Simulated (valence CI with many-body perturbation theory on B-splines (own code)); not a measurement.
## Which ion has this spectrum?

A relativistic CI+MBPT calculation for an atom or ion with 72 electrons gives these levels (cm⁻¹):

```tsv
J	Parity	E	g
0	even	0	
1	even	204342	1.50
4	even	235175	1.06
2	even	241051	1.19
3	even	248204	1.10
2	even	429520	1.33
0	even	430184	
4	even	439069	1.14
3	even	441431	1.19
5	even	452664	1.09
6	even	461878	1.07
1	even	462198	1.05
3	even	469253	1.05
4	even	473322	1.04
```

The energies are calculated, and their last digits are not significant.

(1) Which is it?
A. Sg34+
B. Mt37+
C. Lr31+
D. Bh35+

Results:

(1) A. Sg34+, ground level (5d3/2^4) J=0.

Time and hardware: the calculation behind this took 2.5 min on one thread of Intel Xeon at 2.6 GHz (Ice Lake). The host was shared with other jobs.
